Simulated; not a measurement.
The hassium ion Hs+, configuration [Rn] 5f14 6d5 7s2.

All-electron calculation, non-relativistic Kohn-Sham, exchange-only LDA, spin-polarised, spherical densities, point nucleus; open shells are filled with parallel spins first (spin-orbit coupling, left out, can overturn this in heavy ions); relativity is left out, which matters for an element this heavy. Program: a radial shooting solver on a logarithmic mesh with Libxc functionals.

Energy parts (hartree):
| part | energy |
|---|---|
| total | -37535.0649 |
| kinetic | 37535.0649 |
| electron-nucleus | -89011.4377 |
| Hartree | 14483.6079 |
| exchange | -542.3000 |

Orbitals (lengths in bohr, moments of r in powers of bohr; r(max) is where P^2 peaks):
orbital  occ.  eigenvalue (hartree)      <r>    r(max)      <r^2>
1s up       1             -5148.123  0.01399  0.009296  0.0002614
1s down     1             -5148.122  0.01399  0.009296  0.0002614
2s up       1             -922.8687  0.05821   0.05008   0.003966
2s down     1             -922.8622  0.05821   0.05008   0.003966
2p up       3             -897.8418  0.04898   0.03867   0.002899
2p down     3             -897.8364  0.04898   0.03867   0.002899
3s up       1             -245.5658   0.1432    0.1340    0.02332
3s down     1             -245.5628   0.1432    0.1340    0.02332
3p up       3             -232.8345   0.1352    0.1251    0.02110
3p down     3             -232.8317   0.1352    0.1251    0.02110
3d up       5             -208.9587   0.1164   0.09682    0.01573
3d down     5             -208.9546   0.1164   0.09682    0.01573
4s up       1             -67.78755   0.2973    0.2864    0.09926
4s down     1             -67.78278   0.2973    0.2864    0.09925
4p up       3             -61.57204   0.2944    0.2819    0.09800
4p down     3             -61.56706   0.2944    0.2819    0.09799
4d up       5             -49.87200   0.2858    0.2677    0.09357
4d down     5             -49.86638   0.2858    0.2677    0.09356
4f up       7             -33.39643   0.2647    0.2202    0.08065
4f down     7             -33.39124   0.2647    0.2202    0.08064
5s up       1             -16.06189   0.5869    0.5646     0.3845
5s down     1             -16.05153   0.5869    0.5646     0.3844
5p up       3             -13.39933   0.6028    0.5745     0.4072
5p down     3             -13.38860   0.6026    0.5745     0.4069
5d up       5              -8.58482   0.6424    0.5964     0.4672
5d down     5              -8.57217   0.6419    0.5964     0.4662
6s up       1              -2.71714    1.270     1.168      1.796
6s down     1              -2.61993    1.259     1.161      1.767
5f up       7              -2.55623   0.7649    0.6496     0.6834
5f down     7              -2.53198   0.7603    0.6491     0.6737
6p up       3              -1.89453    1.392     1.252      2.170
6p down     3              -1.78400    1.380     1.242      2.135
6d up       5              -0.65827    1.852     1.539      3.937
6d down     0              -0.53288    1.891     1.525      4.161
7s up       1              -0.42096    3.177     2.812      11.30
7s down     1              -0.36084    3.427     2.976      13.18

The highest occupied level is 7s down at -9.819 eV. The configuration is held as typed, so some empty levels lie below it. The electron density at the nucleus is 9.131e+05 e/bohr^3. Spin moment in Bohr magnetons: 5. Virial ratio -V/T = 2.00000. The spin density at the nucleus is 0.013 e/bohr^3 (1s -0.069, 2s -0.082, 3s -0.161, 4s -0.071, 5s 0.089, 6s -5.263, 7s 5.571).

Run time: the run behind this needed 0.49 s of wall time on one thread (processor not recorded).
